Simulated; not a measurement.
CrCl tetracyanoporphyrin (C24H8ClCrN8). Total charge 0; quartet. Geometry PBE-D4/def2-SVP; atoms count from 1.

```csv
atom,x (Å),y (Å),z (Å)
N1,-0.0882,-1.9513,5.7330
C2,-0.0846,-1.5728,4.6213
C3,-0.0857,-1.1108,3.2656
C4,-0.0563,0.2830,3.0554
C5,-0.0311,1.2621,4.1174
C6,-0.0002,2.4919,3.5124
C7,-0.0068,2.2489,2.0884
N8,-0.0532,0.8969,1.8205
C9,0.0246,3.2660,1.1126
C10,0.0712,4.6210,1.5746
N11,0.1050,5.7320,1.9535
C12,0.0129,3.0561,-0.2815
C13,0.0397,4.1177,-1.2609
C14,0.0244,3.5130,-2.4911
C15,-0.0116,2.0894,-2.2480
N16,-0.0303,1.8218,-0.8952
C17,-0.0305,1.1138,-3.2656
C18,-0.0063,1.5752,-4.6213
N19,0.0093,1.9537,-5.7329
C20,-0.0726,-0.2797,-3.0555
C21,-0.0986,-1.2587,-4.1174
C22,-0.1309,-2.4886,-3.5124
C23,-0.1241,-2.2455,-2.0884
N24,-0.1004,-0.8929,-1.8205
C25,-0.1444,-3.2629,-1.1126
C26,-0.1683,-4.6185,-1.5745
N27,-0.1925,-5.7299,-1.9531
C28,-0.1442,-3.0527,0.2815
C29,-0.1713,-4.1144,1.2609
C30,-0.1546,-3.5096,2.4911
C31,-0.1176,-2.0861,2.2480
N32,-0.1234,-1.8179,0.8952
H33,-0.0381,1.0251,5.1872
H34,0.0238,3.4837,3.9778
H35,0.0653,5.1872,-1.0237
H36,0.0347,3.9782,-3.4831
H37,-0.0939,-1.0217,-5.1872
H38,-0.1586,-3.4802,-3.9778
H39,-0.2009,-5.1838,1.0238
H40,-0.1674,-3.9748,3.4832
Cr41,0.1464,-0.0038,-0.0001
Cl42,2.3295,-0.0602,-0.0006
```

Single mean-field runs in def2-SVP are fitted with def2-universal-jkfit.

Estimate the Mulliken populations of the heavy atoms from the PBE0/def2-SVP orbitals of the program.


```tsv
atom	charge (e)	spin (α − β)	d electrons
N1	0.02	-0.01	–
C2	-0.16	0.01	–
C3	-0.06	-0.01	–
C4	0.17	0.02	–
C5	0.01	0.01	–
C6	0.01	0.01	–
C7	0.17	0.02	–
N8	-0.42	-0.07	–
C9	-0.06	-0.01	–
C10	-0.16	0.01	–
N11	0.02	-0.01	–
C12	0.17	0.02	–
C13	0.01	0.01	–
C14	0.01	0.01	–
C15	0.17	0.02	–
N16	-0.42	-0.07	–
C17	-0.06	-0.01	–
C18	-0.16	0.01	–
N19	0.02	-0.01	–
C20	0.17	0.02	–
C21	0.01	0.01	–
C22	0.01	0.01	–
C23	0.17	0.02	–
N24	-0.42	-0.07	–
C25	-0.06	-0.01	–
C26	-0.16	0.01	–
N27	0.02	-0.01	–
C28	0.17	0.02	–
C29	0.01	0.01	–
C30	0.01	0.01	–
C31	0.17	0.02	–
N32	-0.42	-0.07	–
Cr41	0.77	3.19	4.37
Cl42	-0.21	-0.03	–
```
Mulliken values depend strongly on the basis.

Where does the spin sit?

Summed by element: N -0.29, C 0.14, H 0.00, Cr 3.19, Cl -0.03, of 3 unpaired in all. Largest on single atoms: Cr41 3.19, N8 -0.07, N32 -0.07.

And the Mayer bond orders between heavy atoms (over 0.3, the first 40 of 41)?

N8–Cr41 0.56 (2.04 Å); N16–Cr41 0.56 (2.04 Å); N24–Cr41 0.56 (2.04 Å); N32–Cr41 0.56 (2.04 Å); Cr41–Cl42 1.17 (2.18 Å); N1–C2 2.93 (1.17 Å); C2–C3 1.12 (1.43 Å); C3–C4 1.28 (1.41 Å); C3–C31 1.28 (1.41 Å); C4–C5 1.18 (1.44 Å); C4–N8 1.22 (1.38 Å); C5–C6 1.53 (1.37 Å); C6–C7 1.18 (1.44 Å); C7–N8 1.22 (1.38 Å); C7–C9 1.28 (1.41 Å); C9–C10 1.12 (1.43 Å); C9–C12 1.28 (1.41 Å); C10–N11 2.93 (1.17 Å); C12–C13 1.18 (1.44 Å); C12–N16 1.22 (1.38 Å); C13–C14 1.53 (1.37 Å); C14–C15 1.18 (1.44 Å); C15–N16 1.22 (1.38 Å); C15–C17 1.28 (1.41 Å); C17–C18 1.12 (1.43 Å); C17–C20 1.28 (1.41 Å); C18–N19 2.93 (1.17 Å); C20–C21 1.18 (1.44 Å); C20–N24 1.22 (1.38 Å); C21–C22 1.53 (1.37 Å); C22–C23 1.18 (1.44 Å); C23–N24 1.22 (1.38 Å); C23–C25 1.28 (1.41 Å); C25–C26 1.12 (1.43 Å); C25–C28 1.28 (1.41 Å); C26–N27 2.93 (1.17 Å); C28–C29 1.18 (1.44 Å); C28–N32 1.22 (1.38 Å); C29–C30 1.53 (1.37 Å); C30–C31 1.18 (1.44 Å).
